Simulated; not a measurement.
**Molecular dynamics of H₉NOSi₂**

Input:

```yaml
crystal:
  periodic: [false, false, false]
  atoms:
    - { symbol: Si, position_ang: [-0.0056, -0.8924, -0.34] }
    - { symbol: O, position_ang: [-1.6919, -0.0224, 0.4817] }
    - { symbol: H, position_ang: [-0.9482, -1.7036, -1.1097] }
    - { symbol: H, position_ang: [1.2558, -1.1161, -1.081] }
    - { symbol: "N", position_ang: [0.525, -1.3483, 1.2307] }
    - { symbol: H, position_ang: [-0.9412, 0.9827, 0.2357] }
    - { symbol: Si, position_ang: [0.4893, 1.6181, -0.7896] }
    - { symbol: H, position_ang: [-2.2567, -0.2663, 1.224] }
    - { symbol: H, position_ang: [-0.1326, -1.4856, 1.978] }
    - { symbol: H, position_ang: [1.299, -1.9835, 1.3155] }
    - { symbol: H, position_ang: [1.8715, 1.7192, -0.3136] }
    - { symbol: H, position_ang: [0.566, 1.5122, -2.2501] }
    - { symbol: H, position_ang: [-0.0302, 2.986, -0.5815] }
magnetization:
  spin_polarized: true
basis:
  gaussian: { orbitals: "6-31G" }
hamiltonian:
  xc: pbe0
  dispersion: d4
md:
  timestep: 0.5
  n_steps: 150
  ensemble: nve
  temperature: 100.0
  initial_velocities: maxwell_boltzmann
  seed: 162071
```

Run as:

```bash
$ dft run input.yaml --threads 1 --pin off --max-ram 2048MiB --backend cpu --events-out ev --progress --plain --runs-dir out
```

It starts from a rough guess of a transition structure, not a stationary point.

Output, in part (step lines, the closing report, with atoms numbered from 0):

```
md step     0: t =     0.00 fs  T =   100.0 K  F+E_penalty+E_count = -19422.39033669 eV  E_kin = 0.142186 eV  conserved = -19422.24815069 eV  (26 SCF iters)
md step     1: t =     0.50 fs  T =   119.1 K  F+E_penalty+E_count = -19422.41758878 eV  E_kin = 0.169343 eV  conserved = -19422.24824531 eV  (25 SCF iters)
md step     2: t =     1.00 fs  T =   148.9 K  F+E_penalty+E_count = -19422.46008126 eV  E_kin = 0.211767 eV  conserved = -19422.24831406 eV  (29 SCF iters)
md step     3: t =     1.50 fs  T =   188.6 K  F+E_penalty+E_count = -19422.51660548 eV  E_kin = 0.268228 eV  conserved = -19422.24837731 eV  (29 SCF iters)
md step     4: t =     2.00 fs  T =   237.4 K  F+E_penalty+E_count = -19422.58607122 eV  E_kin = 0.337616 eV  conserved = -19422.24845530 eV  (29 SCF iters)
md step     5: t =     2.50 fs  T =   294.4 K  F+E_penalty+E_count = -19422.66724032 eV  E_kin = 0.418654 eV  conserved = -19422.24858668 eV  (29 SCF iters)
[... lines left out ...]
Total energy: -19423.73284242 eV, -713.8090160800 hartree
Atom 0 at     0.585421    -0.922607    -0.598583 Å, force     0.415619     0.343833     0.357373 eV/Å
Atom 1 at    -2.558349     0.266039     1.216891 Å, force    -3.076077     0.950765     5.913020 eV/Å
Atom 2 at    -0.506306    -1.337538    -1.516121 Å, force    -0.451725    -0.186575    -0.353519 eV/Å
Atom 3 at     1.826937    -1.630236    -1.073746 Å, force     0.047668     0.277440    -0.141923 eV/Å
Atom 4 at     0.380455    -1.310017     1.098701 Å, force    -0.903334    -0.424093     0.775993 eV/Å
Atom 5 at    -3.049428     1.123337     1.249210 Å, force    -0.246699    -0.556840     1.254650 eV/Å
Atom 6 at     0.565093     1.435737    -0.855485 Å, force     0.782431    -0.151114    -1.311220 eV/Å
Atom 7 at    -2.243912     0.373291     0.413073 Å, force     3.431908    -0.404223    -7.187550 eV/Å
Atom 8 at    -0.199845    -0.686697     1.656783 Å, force     0.172921    -0.081812    -0.041429 eV/Å
Atom 9 at     0.240936    -2.274813     1.399912 Å, force     0.339618     0.322017    -0.111709 eV/Å
Atom 10 at     1.808691     2.239018    -0.559765 Å, force    -0.172297    -0.120510     0.438039 eV/Å
Atom 11 at     0.662544     1.423108    -2.383735 Å, force    -0.225866     0.148833     0.145089 eV/Å
Atom 12 at    -0.674180     2.228086    -0.562684 Å, force    -0.114166    -0.117720     0.263187 eV/Å
Dipole moment:    -0.303887     0.213561    -0.095944 e Å
```

The steps, from the saved trajectory:

```
time (fs)  T (K)  potential energy less start (eV)  conserved less start (meV/atom)
      0.0    100                             0.000                             0.00
      2.5    294                            -0.277                            -0.03
      5.0    553                            -0.652                            -0.59
      7.5    503                            -0.576                            -0.22
     10.0    576                            -0.678                            -0.17
     12.5    371                            -0.384                             0.11
     15.0    846                            -1.071                            -0.78
     17.5    768                            -0.950                             0.01
     20.0    940                            -1.196                            -0.18
     22.5    734                            -0.900                             0.13
     25.0   1152                            -1.510                            -1.03
     27.5   1200                            -1.576                            -0.88
     30.0    987                            -1.263                            -0.11
     32.5    902                            -1.140                             0.03
     35.0   1072                            -1.391                            -0.74
     37.5   1233                            -1.623                            -0.98
     40.0    903                            -1.142                             0.05
     42.5   1079                            -1.395                            -0.26
     45.0    977                            -1.242                             0.36
     47.5   1263                            -1.662                            -0.67
     50.0    929                            -1.178                             0.11
     52.5   1211                            -1.588                            -0.67
     55.0    980                            -1.250                             0.02
     57.5   1248                            -1.640                            -0.61
     60.0    962                            -1.225                             0.10
     62.5   1200                            -1.574                            -0.80
     65.0   1021                            -1.312                            -0.21
     67.5   1098                            -1.425                            -0.40
     70.0    894                            -1.129                             0.00
     72.5   1122                            -1.458                            -0.40
     75.0   1044                            -1.342                            -0.02
```

The run went to its last step. The conserved energy stayed within 1.1 meV per atom of its start (net change -0.024 meV per atom), so the integration is sound. The system heated up, since it started high on the potential surface and ran downhill. A run of 0.075 ps of so small a system gives no equilibrium averages. The orbitals stay closed-shell, which can raise the energy where a bond breaks towards radicals; this wasn't checked here. Limits of this set-up: no polarisation functions.

The step under study would form Si1–Si7, O2–H6 and break Si1–O2, H6–Si7. These pairs go: Si1–Si7 2.60 → 2.37 Å, O2–H6 1.28 → 0.99 Å, Si1–O2 2.07 → 3.82 Å, H6–Si7 1.87 → 4.19 Å. In the last frame they stand as after the step (other bonds may differ from the relaxed reactants and products). It ends as H2O + H7NSi2. Pairs count as bonded within 1.25 times the sum of covalent radii (0.12 Å more for H–H).

Last frame:

```xyz
13
Properties=species:S:1:pos:R:3
Si 0.585 -0.923 -0.599
O -2.558 0.266 1.217
H -0.506 -1.337 -1.516
H 1.827 -1.630 -1.074
N 0.381 -1.310 1.099
H -3.049 1.123 1.249
Si 0.565 1.436 -0.856
H -2.244 0.373 0.413
H -0.200 -0.687 1.657
H 0.241 -2.275 1.400
H 1.809 2.239 -0.560
H 0.662 1.423 -2.384
H -0.674 2.228 -0.563
```

Run time: 12 min on 1 thread of Arm Neoverse V2 (shared host), peak memory 0.2 GiB.
